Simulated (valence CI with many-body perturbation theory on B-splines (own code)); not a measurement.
Md³⁶⁺: key properties

Level of theory: configuration interaction combined with many-body perturbation theory (CI+MBPT): five valence electrons over a frozen Dirac-Fock core [Kr] 4d10 4f14, radial functions for each j: 9 s, 9 p, 8 d, 6 f, 3 g, 1 h, with the one-electron correlation potential Σ1 (screened to all orders), the two-electron term Σ2, the three-electron term Σ3, Breit, model QED; selected single and double excitations, second order for the rest (own B-spline code, finite nucleus).

The last digits are not significant, and no measured levels were compared; by estimate large intervals hold to a few tenths of a per cent, small ones and those within an open d or f shell to about a per cent. The list stops below the first excitations out of the core.

Levels are named by their leading jj configuration (3d3/2^4 stands for four electrons in 3d with j = 3/2), which in mixed levels can hold well under half, so a name can repeat and another be missing.

Rates and lifetimes use the calculated energies. Strong lines usually hold to 10 to 20 %, long lifetimes can be off by a factor of two.

Question: What is the ground level?

Answer: (5s^2 5p1/2^2 5p3/2) J=3/2, composition 48 % 5s²5p³ ²P° + 27 % 5s²5p³ ²D° + 24 % 5s²5p³ ⁴S°, g = 1.347.

Question: Name the longest-lived excited levels whose lifetime is computed, and their main decay.

Answer: (5s^2 5p1/2 5p3/2^2) J=5/2 at 1052500 cm⁻¹ lives 140 ns, mostly by E2 to (5s^2 5p1/2^2 5p3/2) J=3/2; (5s^2 5p1/2 5p3/2^2) J=1/2 at 1093200 cm⁻¹ lives 72.5 ns, mostly by M1 to (5s^2 5p1/2^2 5p3/2) J=3/2; (5s^2 5p1/2 5p3/2^2) J=3/2 at 1021500 cm⁻¹ lives 51.8 ns, mostly by M1 to (5s^2 5p1/2^2 5p3/2) J=3/2.

Question: Where does the other parity begin?

Answer: At (5s^2 5p1/2^2 5d3/2) J=3/2, 1073600 cm⁻¹.

Question: What are the static dipole polarisabilities of the lowest levels?

Answer: (5s^2 5p1/2^2 5p3/2) J=3/2 0.0765 (tensor 0.0023) bohr³, of which the core gives 0.0153.

Question: How well does LS coupling describe the low levels?

Answer: Among the lowest 9 levels the leading LS term, summed over configurations, holds 62 % on average. For single configurations the figures are 61 % in LS and 98 % in jj coupling. Terms mix most in the J = 5/2 level at 1300300 cm⁻¹, where the leading one holds 34 %.

Question: What is the ionisation energy?

Answer: 1281.5 eV; NIST lists 1290 ± 60 eV (theoretical).

Question: Among levels below 2063900 cm⁻¹, which E1 lines absorb most strongly from the ground level?

Answer: to (5s 5p1/2^2 5p3/2^2) J=3/2 at 5.501 nm, f = 0.535; to (5s^2 5p1/2^2 5d5/2) J=5/2 at 7.691 nm, f = 0.533; to (5s 5p1/2^2 5p3/2^2) J=5/2 at 5.805 nm, f = 0.205.

Time and hardware: the calculation behind this took 2.6 min (wall time) on one thread of Arm Neoverse V1. The host was shared with other jobs.
